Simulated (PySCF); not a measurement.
Identify the unknown among the candidates.

All candidates are C5H15NSSi.

* NMR, other nuclei: isotropic shieldings of nuclei other than C and H, by class: 245 (1 N), 372 (1 Si), 679 (1 S) ppm [GIAO PBE0/pcSseg-1]
* Rotational structure: rotational constants A, B, C: 2.934, 0.619, 0.567 GHz [GFN2-xTB]
* Dipole: 2.13 D [PBE0/pcSseg-1]
* 1H NMR: chemical shifts (computed TMS as zero) by class: 5.17 (2 H), 2.88 (2 H), 2.76 (3 H), 2.08 (1 H), 1.12 (6 H), -0.18 (1 H) ppm [GIAO PBE0/pcSseg-1]
* 13C NMR: chemical shifts (computed TMS as zero) by class: 43.5 (1 C), 31.9 (1 C), 30.8 (1 C), 22.3 (2 C) ppm [GIAO PBE0/pcSseg-1]

Electronic properties: PySCF, gas phase, density fitting. Levels stand in brackets. One conformer (not necessarily the lowest) at the GFN2-xTB geometry, without solvent, vibrations or thermal averaging. NMR values are class means; diastereotopic atoms form classes of their own.

Problem. Which candidate is it?
A. `CCN[SiH2]SC(C)C`
B. `CN[SiH2]SCC(C)C`
C. `CC(C)(CN)CS[SiH3]`
D. `CC(C)CN(C)[SiH2]S`
E. `CS[SiH2]C(C)(C)CN`

Solution. B. It is `CN[SiH2]SCC(C)C`. Numbering: `[CH3:1][NH:2][SiH2:3][S:4][CH2:5][CH:6]([CH3:7])[CH3:8]`. Its formula, C5H15NSSi, gives 0 degrees of unsaturation, so no ring and no π bond. 5 carbons fall into 4 classes; from least to most shielded: sp3 carbon bound to sulfur [C5] (43.5 ppm), sp3 CH carbon [C6] (31.9 ppm), N-methyl carbon [C1] (30.8 ppm), methyl carbon [C7/C8] (22.3 ppm, 2 C). Hydrogen classes from least to most shielded: 2 H on an SiH2 silicon, Si3 (5.17 ppm), 2 H on an sp3 carbon bound to sulfur, C5 (2.88 ppm), 3 H on an N-methyl carbon, C1 (2.76 ppm), 1 H on an sp3 CH carbon, C6 (2.08 ppm), 6 H on 2 methyl carbons, C7/C8 (1.12 ppm, a mean of values up to 0.7 ppm apart in this geometry), 1 H on a silicon-bound nitrogen, N2 (-0.18 ppm). The other shieldings belong to: 245 ppm, silicon-bound nitrogen [N2]; 372 ppm, SiH2 silicon [Si3]; 679 ppm, sulfur bonded to C and Si [S4]. The optimised geometry has point group C1 and is an asymmetric top.

The others, at the same levels:
- `CC(C)(CN)CS[SiH3]` fails: its computed 13C shifts are 55.0 (1 C), 49.2 (1 C), 38.1 (1 C), 25.7 (2 C) ppm, 1H shifts are 4.53 (3 H), 2.93 (2 H), 2.34 (2 H), 1.16 (6 H), 0.47 (2 H) ppm and smallest rotational constant is 0.623 GHz (against 0.567 GHz).
- `CCN[SiH2]SC(C)C` fails: its computed 13C shifts are 41.9 (1 C), 37.5 (1 C), 29.1 (2 C), 22.5 (1 C) ppm, 1H shifts are 5.43 (2 H), 2.96 (2 H), 2.68 (1 H), 1.39 (6 H), 1.13 (3 H), 0.18 (1 H) ppm and rotational constant A is 3.993 GHz (against 2.934 GHz).
- `CS[SiH2]C(C)(C)CN` fails: its computed 13C shifts are 56.8 (1 C), 29.3 (1 C), 25.5 (2 C), 13.8 (1 C) ppm, 1H shifts are 4.57 (2 H), 2.67 (2 H), 2.01 (3 H), 1.18 (6 H), 0.88 (2 H) ppm and rotational constant A is 2.162 GHz (against 2.934 GHz).
- `CC(C)CN(C)[SiH2]S` fails: its computed 13C shifts are 62.1 (1 C), 41.6 (1 C), 36.0 (1 C), 22.8 (2 C) ppm, 1H shifts are 5.54 (2 H), 2.79 (3 H), 2.63 (2 H), 1.93 (1 H), 0.95 (6 H), -0.33 (1 H) ppm and rotational constant A is 1.663 GHz (against 2.934 GHz).

Each candidate is one conformer, not necessarily the lowest. The conformers computed, where there is a choice (atom-mapped SMILES and torsion angles):
- `[CH3:1][NH:2][SiH2:3][S:4][CH2:5][CH:6]([CH3:7])[CH3:8]`: C1–N2–Si3–S4 180°, N2–Si3–S4–C5 66°, Si3–S4–C5–C6 -177°, S4–C5–C6–C7 -61°
- `[CH3:1][C:2]([CH3:3])([CH2:4][NH2:5])[CH2:6][S:7][SiH3:8]`: C1–C2–C4–N5 -57°, C1–C2–C6–S7 180°, C2–C6–S7–Si8 -178°, H–N5–C4–C2 172°, H–N5–C4–C2 -70°
- `[CH3:1][CH2:2][NH:3][SiH2:4][S:5][CH:6]([CH3:7])[CH3:8]`: C1–C2–N3–Si4 -86°, C2–N3–Si4–S5 175°, N3–Si4–S5–C6 176°, Si4–S5–C6–C7 154°
- `[CH3:1][S:2][SiH2:3][C:4]([CH3:5])([CH3:6])[CH2:7][NH2:8]`: C1–S2–Si3–C4 -174°, S2–Si3–C4–C5 -165°, Si3–C4–C7–N8 -53°, H–N8–C7–C4 78°, H–N8–C7–C4 -164°
- `[CH3:1][CH:2]([CH3:3])[CH2:4][N:5]([CH3:6])[SiH2:7][SH:8]`: C1–C2–C4–N5 -175°, C2–C4–N5–C6 -100°, C4–N5–Si7–S8 27°, H–S8–Si7–N5 170°

Time and hardware: 5 timed runs behind this (PBE0/pcSseg-1 NMR shielding; inputs of 23 atoms) took 68 s to 2.1 min of wall time each (median 82 s), on one thread of various Arm Neoverse and Intel Xeon processors. The hosts were shared with other jobs.
